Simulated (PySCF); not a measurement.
NMR data simulated for an unnamed compound:

$^{1}$H NMR (300 MHz, computed): δ 7.37 (m, 1H), 7.36 (m, 1H), 6.67 (m, 2H), 6.62 (m, 2H), 5.39 (d, 2H), 4.30 (d, 3H).

$^{13}$C{$^{1}$H} NMR (computed): δ 159.6 (CH), 155.1 (CH), 126.7 (CH), 117.8 (CH).

One averaged value for each set of equivalent atoms, one conformer, non-relativistic, gas phase. Shielding tensors at PBE0/pcSseg-1 (GIAO); GFN2-xTB structure; PySCF 2.14.

Scale: $^{1}$H and $^{13}$C vs TMS (reference shieldings calculated alike).

Q: Which of these does the molecule contain: an N-methyl group, an ester, a Si–H bond, a non-aromatic C=C double bond, a heteroaromatic ring, a Si–CH3 group?

A: 
- An N-methyl group: no.
- An ester: no.
- A Si–H bond: yes (δH 4.30 (d)).
- A non-aromatic C=C double bond: yes.
- A heteroaromatic ring: yes.
- A Si–CH3 group: no.

The data belong to `C(=C\[SiH3])/[SiH2]N1C=CC=C1`, C6H11NSi2; they needn't prove each group on their own.

Carbon signals by region: 4 in the sp2 and nitrile region (100–160 ppm).

Shifts are as computed. Against solution values, carbons near 30 ppm lie about +3 ppm off and those near 130 ppm about +5 ppm. Of 1211 compounds with measured shifts, 218 miss one by over three times the rms of a fit or turn the order of signals round; such compounds aren't used in these exercises. No couplings were computed; multiplicities are counted from neighbouring protons, with m where these are inequivalent, close in shift, in a saturated or five-membered ring or joined by F or P, and br s for small geminal =CH2 splittings.

Time and hardware: the PBE0/pcSseg-1 NMR shielding run behind this (20 atoms in its input) took 79 s on one thread of Intel Xeon at 2.7 GHz, with a peak memory of 0.99 GiB. The host was shared with other jobs, which can slow a run.
